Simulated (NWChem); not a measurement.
InPH6O; SMILES of its parts P.[OH][InH2]

```xyz
9

In     0.2070    -0.8065    -0.0724
H      0.9407    -1.1016    -1.6000
H      0.6814    -1.2902     1.5181
O     -1.7352    -0.2010    -0.2661
H     -2.2393    -0.3411     0.5428
P      0.1920     2.0319    -0.0065
H     -0.7062     2.4667     1.0003
H     -0.5639     2.4452    -1.1305
H      1.0846     3.1431     0.0495
```
Atoms are numbered in this order, from 1.

Level: PBE0/def2-SVP with def2 effective core potentials on In (NWChem), optimised geometry, unscaled harmonic frequencies. def2 effective core potentials on In; no spin-orbit coupling.

```tsv
frequency (cm⁻¹)	IR intensity (km/mol)
89	18.1
138	10.0
161	2.5
224	10.7
310	38.4
360	4.5
379	24.1
390	52.5
540	184.4
556	186.2
594	40.8
773	83.7
986	68.9
1101	15.0
1117	9.3
1795	190.8
1827	171.4
2424	86.7
2487	13.4
2507	11.0
3895	29.9
```

```json
{
 "zero_point_energy": "32.4 kcal/mol",
 "thermal correction to the enthalpy at 298.15 K (with zero-point energy)": "37.7 kcal/mol",
 "heat capacity Cv": "24.8 cal/(mol K)",
 "entropy at 298.15 K and 1 atm (symmetry number 1)": "85.6 cal/(mol K)"
}
```

Rigid rotor and harmonic oscillator; modes under 100 cm⁻¹ make the entropy uncertain.
